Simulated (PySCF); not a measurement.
The same groups moved round the core (styrene silyl+vinyl). All species are isolated molecules in the gas phase. One relaxed conformer stands for each flexible species; it need not be the lowest. Strings in code marks are SMILES.

Quantity: electronic energy of isomers of C10H12Si relative to `C=C/C=C/c1ccc([SiH3])cc1` (C–C–C–C torsion 180°, C–C–C–C torsion -2°), in kcal/mol.

Level 1: B3LYP-D3(BJ)/def2-TZVP // B3LYP-D3(BJ)/def2-SVP (PySCF)
Level 2: PBE-D3(BJ)/def2-TZVP // B3LYP-D3(BJ)/def2-SVP (PySCF)
Level 3: B3LYP/3-21G // B3LYP-D3(BJ)/def2-SVP (PySCF)
Level 4: HF/STO-3G // B3LYP-D3(BJ)/def2-SVP (PySCF)

```csv
species,level 2,level 3,level 4
"`C=C/C=C(/[SiH3])c1ccccc1` (C–C–C–C torsion -180°, Si–C–C–C torsion -89°)",2.89,2.58,4.01
"`C=C/C=C/c1cccc([SiH3])c1` (C–C–C–C torsion -180°, C–C–C–C torsion 1°)",0.25,0.23,0.10
"`C=C/C=C\c1cccc([SiH3])c1` (C–C–C–C torsion -175°, C–C–C–C torsion -146°)",3.13,3.16,3.90
"`C=C/C([SiH3])=C/c1ccccc1` (C–C–C–Si torsion -10°, C–C–C–C torsion -148°)",3.12,4.57,5.72
"`C=C/C=C\c1ccc([SiH3])cc1` (C–C–C–C torsion 175°, C–C–C–C torsion 148°)",3.00,3.00,3.81
```

Question: What does level 1 give for each, and how far do the other levels lie from it on average?

Answer: 
- `C=C/C=C(/[SiH3])c1ccccc1` (C–C–C–C torsion -180°, Si–C–C–C torsion -89°): 2.17
- `C=C/C=C/c1cccc([SiH3])c1` (C–C–C–C torsion -180°, C–C–C–C torsion 1°): 0.24
- `C=C/C=C\c1cccc([SiH3])c1` (C–C–C–C torsion -175°, C–C–C–C torsion -146°): 2.88
- `C=C/C([SiH3])=C/c1ccccc1` (C–C–C–Si torsion -10°, C–C–C–C torsion -148°): 3.19
- `C=C/C=C\c1ccc([SiH3])cc1` (C–C–C–C torsion 175°, C–C–C–C torsion 148°): 2.80
Mean absolute difference from level 1, which has limits of its own, over these rows (drawn at random from the members that have all these levels): level 2 0.25 kcal/mol, level 3 0.45 kcal/mol, level 4 1.31 kcal/mol.
